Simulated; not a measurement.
Ionisation ladder of arsenic, from As5+ to As10+. Each ion is in the ground configuration listed by NIST, and IE = E(next ion) - E(this ion). Method: scalar-relativistic Kohn-Sham, SCAN, spin-polarised, spherical densities, finite nucleus; open shells are filled with parallel spins first; meta-GGA in the generalised Kohn-Sham scheme; Fermi nuclear charge, rms radius 4.0968 fm; computed with a radial shooting solver on a logarithmic mesh with Libxc functionals.

species  configuration  E (hartree)  IE, Delta-SCF (eV)  -e(HOMO) (eV)     HOMO  <r> HOMO (bohr)  IE, NIST (eV)    kind  error (eV)
As5+         [Ar] 3d10  -2255.17722              121.85         107.96       3d            0.659          121.2    exp.        +0.7
As6+          [Ar] 3d9  -2250.69923              150.90         136.09  3d down            0.634            147  theory        +3.9
As7+          [Ar] 3d8  -2245.15358              181.67         166.03  3d down            0.613            180  theory        +1.7
As8+          [Ar] 3d7  -2238.47747              213.97         197.60  3d down            0.594            213  theory        +1.0
As9+          [Ar] 3d6  -2230.61435              247.64         230.63  3d down            0.576            247  theory        +0.6
As10+         [Ar] 3d5  -2221.51363              297.79         278.99    3d up            0.550            296  theory        +1.8

Reference values: NIST Atomic Spectra Database (exp. = measured, semi-emp. = semi-empirical, theory = theoretical value adopted there). The ionisation energy per charge of the ion left behind rises most, in proportion, at As10+ ([Ar] 3d5), from 24.764 to 27.072 eV. Open shells are spherical and high-spin; term and fine-structure splittings are not resolved.

Cost: 7 timed runs behind this took 0.14 to 0.17 s of wall time each (median 0.16 s), on one thread (processor not recorded).
